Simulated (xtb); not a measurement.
Input for xtb:
```
$ xtb mol.xyz --gfn 2 --chrg 2 --uhf 1 --json

# file mol.xyz
5

B      0.77274276    -0.10346792    -0.02056423
N     -0.50925005     0.06818704     0.01355216
H      1.91224049    -0.25604321    -0.05088855
H     -0.99314779     0.95635686     0.18809375
H     -1.21805614    -0.66028335    -0.12924918
```

Question: Predict the partial charges in atom order from GFN2-xTB run with xtb.

Answer: B1 0.50, N2 0.03, H3 0.52, H4 0.47, H5 0.47

Question: Predict the total energy from GFN2-xTB.

Answer: -4.2984 Eh
